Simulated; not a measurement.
Ir II, 76 electrons, occupied as [Xe] 4f14 5d7 6s1 (the NIST ground configuration).

Method: Dirac Kohn-Sham, exchange-only PBE, spin-unpolarised, spherical densities, finite nucleus; open shells fill j = l - 1/2 first; Fermi nuclear charge, rms radius 5.4032 fm; computed with a radial shooting solver on a logarithmic mesh with Libxc functionals.

Energy parts (eV):
total: -485713.32
kinetic: 553318.82
electron-nucleus: -1218390.23
Hartree: 188718.39
exchange: -9360.30

Orbitals (lengths in bohr, moments of r in powers of bohr; r(90%) holds 90 % of the orbital's charge):
| orbital | occ. | eigenvalue (eV) | r(90%) |
|---|---|---|---|
| 1s1/2 | 2 | -75991.51 | 0.0318 |
| 2s1/2 | 2 | -13290.09 | 0.114 |
| 2p1/2 | 2 | -12734.82 | 0.100 |
| 2p3/2 | 4 | -11107.24 | 0.111 |
| 3s1/2 | 2 | -3113.260 | 0.279 |
| 3p1/2 | 2 | -2863.675 | 0.271 |
| 3p3/2 | 4 | -2507.320 | 0.292 |
| 3d3/2 | 4 | -2089.254 | 0.265 |
| 3d5/2 | 6 | -2012.232 | 0.271 |
| 4s1/2 | 2 | -669.2569 | 0.608 |
| 4p1/2 | 2 | -563.8130 | 0.620 |
| 4p3/2 | 4 | -479.5096 | 0.669 |
| 4d3/2 | 4 | -306.3644 | 0.706 |
| 4d5/2 | 6 | -290.7155 | 0.722 |
| 5s1/2 | 2 | -104.6299 | 1.40 |
| 5p1/2 | 2 | -71.5287 | 1.55 |
| 4f5/2 | 6 | -70.5192 | 0.863 |
| 4f7/2 | 8 | -67.4011 | 0.876 |
| 5p3/2 | 4 | -57.9645 | 1.70 |
| 5d3/2 | 4 | -14.8896 | 2.58 |
| 5d5/2 | 3 | -13.6445 | 2.70 |
| 6s1/2 | 1 | -12.7687 | 4.07 |
| 6p1/2 | 0 | -7.4172 | 5.30 |
| 6p3/2 | 0 | -6.5225 | 5.80 |

The highest occupied level is 6s1/2 at -12.769 eV. The electron density at the nucleus is 1.821e+06 e/bohr^3. For comparison, the ionisation energy in NIST's Atomic Spectra Database is 17.0 eV (semi-empirical). In exact Kohn-Sham theory the highest level is minus the ionisation energy, but local and semilocal functionals leave it too shallow, through self-interaction and a potential that decays too fast; potentials with the right tail come closer. Summed over all electrons, <r^2> = 53.20 bohr^2, which gives a Langevin (diamagnetic) susceptibility term of -42.1 x 10^-6 cm^3/mol.

Beside tabulated values, note that spin-unpolarised runs miss the spin-polarisation part of the exchange energy of open shells.

Cost: the run behind this took 0.23 s of wall time on one thread (processor not recorded).
